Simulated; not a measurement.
Q: These are the eigenvalues of the occupied orbitals of an atom or ion with whole-number occupations (Ry). All-electron calculation, Dirac Kohn-Sham, B86b exchange with PBE correlation, spin-unpolarised, spherical densities, point nucleus. Program: a radial shooting solver on a logarithmic mesh with Libxc functionals.

orbital  eigenvalue
1s1/2     -11308.41
2s1/2     -2208.971
2p1/2     -2135.501
2p3/2     -1632.233
3s1/2     -576.6571
3p1/2     -543.6710
3p3/2     -424.2953
3d3/2     -375.3084
3d5/2     -353.0057
4s1/2     -156.1196
4p1/2     -140.8601
4p3/2     -108.0259
4d3/2     -84.83228
4d5/2     -79.12992
4f5/2     -48.57312
4f7/2     -46.96154
5s1/2     -36.49754
5p1/2     -30.12329
5p3/2     -21.40768
5d3/2     -12.30687
5d5/2     -11.03534
6s1/2      -5.17737
6p1/2      -3.24805
6p3/2      -1.89758
5f5/2      -0.94616
5f7/2      -0.75163
7s1/2      -0.38403
6d3/2      -0.12733
6d5/2      -0.08170

Which element is it, and in what charge state? The configuration may be excited. Open shells, if any, are shared by 2j + 1.

A: Z = 103, lawrencium, charge 0: Lr in [Rn] 5f14 7s2 6d1. The list shows which subshells hold electrons but not how many an open one holds; the 1s level, -5654.2 hartree, gives Z - s = 106.3 by -(Z - s)^2/2, which with screening and relativity narrows Z to a few neighbours, and the depths of the outer levels then fix element, charge and occupations together.

The run behind this took 0.3 s on one thread (processor not recorded).
